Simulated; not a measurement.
Consider the hydrogenolysis of the Si–S bond: `BCS[SiH](F)Cl` + H₂ → `F[SiH2]Cl` + `BCS`.

Computed with an electronic-structure code on PBE0-D4/def2-TZVP structures; ΔE is electronic, products minus reactants. CCSD(T)/CBS adds triple-zeta CCSD(T) − MP2 to the extrapolated MP2 energy (def2 sets, frozen cores). This one scheme is used for every species. Functionals use def2-TZVPP. Each species was taken in one conformer, which may not be the lowest. Close contacts that the SMILES don't draw, and that count in the energies: S···B 2.11 Å in `BCS[SiH](F)Cl`.

```csv
level,ΔE (kJ/mol)
CAM-B3LYP,45.1
CCSD/def2-TZVPP,55.5
CCSD(T)/def2-TZVPP,70.5
CCSD/CBS(def2),60.3
```

Task: What does CCSD(T)/CBS give? (An estimate is asked.)

Result: the program gave: +75.3 kJ/mol. The listed levels differ from it by -30.2, -19.8, -4.8, -15.0 kJ/mol.

Largest T1 diagnostic among the species: 0.012.

From BLYP to BHLYP (50 % exact exchange), in def2-TZVPP and without D4, ΔE moves by −12.2 kJ/mol. At CCSD(T), def2-SVP lies −14.9 kJ/mol from the extrapolated value and def2-TZVPP −4.8 kJ/mol.

CCSD(T)/CBS has its own doubt, a few kJ/mol and more with outer-core shells, so smaller differences from it don't rank the levels.

Wall times of runs on species here (2 to 11 atoms): CCSD(T)/def2-SVP single point (4 runs), 0.1 to 9.5 s each; PBE0-D4/def2-TZVP vibrational analysis (4 runs), 0.15 s to 4.2 min each. They ran on 2 to 4 threads of AMD EPYC 7R13 or Arm Neoverse V1 (where recorded). Some hosts were shared, and the program was a development build.
